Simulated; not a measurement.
Program: an electronic-structure code.

Input file:

```yaml
crystal:
  periodic: [false, false, false]
  atoms:
    - { symbol: F, position_ang: [-2.019365, -0.744862, 0.109293] }
    - { symbol: Si, position_ang: [-1.559705, 0.157169, -1.184778] }
    - { symbol: O, position_ang: [-0.053593, 0.644716, -0.698819] }
    - { symbol: P, position_ang: [0.963895, 0.56485, 0.636004] }
    - { symbol: H, position_ang: [2.111749, 0.043193, -0.04308] }
    - { symbol: H, position_ang: [0.599218, -0.729066, 1.135281] }
basis:
  gaussian: { orbitals: def2-SVP }
hamiltonian:
  xc: pbe0
  dispersion: d4
neb:
  order_check: false
  images: 9
  f_tol: 0.05
  max_iterations: 8
  optimiser: lbfgs
  climbing: true
  final_atoms:
    - { symbol: H, position_ang: [-0.07438334, -0.06625373, 2.02033694] }
    - { symbol: H, position_ang: [0.5659937, -0.43708277, -1.98224094] }
    - { symbol: P, position_ang: [0.99793577, 0.37886321, 1.16880095] }
    - { symbol: O, position_ang: [0.00491447, 1.29388384, -0.00248608] }
    - { symbol: Si, position_ang: [-0.01413582, -0.23783773, -0.64090611] }
    - { symbol: F, position_ang: [-1.43812577, -0.99557282, -0.60960376] }
  initial_path: idpp
```

Command:

```bash
$ dft run input.yaml --threads 1 --pin off --max-ram 2048MiB --backend cpu --events-out ev --progress --plain --runs-dir out
```

Question: Does this input run?

Answer: The input was rejected before any iteration.

```
Error: 6 input errors — fix all and re-run
  1. invalid value for `neb.final_atoms`: atom 0 is H but atom 0 of crystal.atoms is F — the final endpoint must list the same atoms in the same order
  2. invalid value for `neb.final_atoms`: atom 1 is H but atom 1 of crystal.atoms is Si — the final endpoint must list the same atoms in the same order
  3. invalid value for `neb.final_atoms`: atom 2 is P but atom 2 of crystal.atoms is O — the final endpoint must list the same atoms in the same order
  4. invalid value for `neb.final_atoms`: atom 3 is O but atom 3 of crystal.atoms is P — the final endpoint must list the same atoms in the same order
  5. invalid value for `neb.final_atoms`: atom 4 is Si but atom 4 of crystal.atoms is H — the final endpoint must list the same atoms in the same order
  6. invalid value for `neb.final_atoms`: atom 5 is F but atom 5 of crystal.atoms is H — the final endpoint must list the same atoms in the same order
```

The PBE0-D4/def2-SVP path search behind this (6 atoms in its input) lasted 0.02 s of wall time on one thread of Intel Xeon 6975P-C (Granite Rapids). The host was shared with other jobs. The program was a development build.
